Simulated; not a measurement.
Relaxations of different proposals for one formula. AlHF. Multiplicity 2 throughout.

The numbers are results of frozen-core CCSD(T)/def2-TZVP, unrestricted as run, not measurements.

```json
[
 {"": "A", "start": "linear", "first stationary point": "saddle of order 2 (C∞v; linear; against the end: Al–H 1.73 against 1.60 Å; sorted bond angles differing by up to 64°)", "final structure": "same bonds, bent, 116°", "point group": "Cs", "ΔE (kcal/mol)": "0.0"},
 {"": "B", "start": "bent 90", "first stationary point": "minimum", "final structure": "same bonds, bent, 116°", "point group": "Cs", "ΔE (kcal/mol)": "0.0"},
 {"": "C", "start": "bent 150", "first stationary point": "minimum", "final structure": "same bonds, bent, 116°", "point group": "Cs", "ΔE (kcal/mol)": "0.0"},
 {"": "D", "start": "bent 120", "first stationary point": "minimum", "final structure": "same bonds, bent, 116°", "point group": "Cs", "ΔE (kcal/mol)": "0.0"}
]
```

A symmetric start tends to keep its symmetry and may stop on a saddle point; such points were followed down their imaginary modes. ΔE is the electronic energy of the final structure above the lowest one found. Bonds are judged by distance (1.2 times the sum of covalent radii, 1.32 for bridging hydrogen, 1.5 where pieces are held stiffly; atoms across a flat four-ring of two O, N, S or halogen bridges, and doubly bridged s-block atoms, are not joined). These are local relaxations, not a global search.
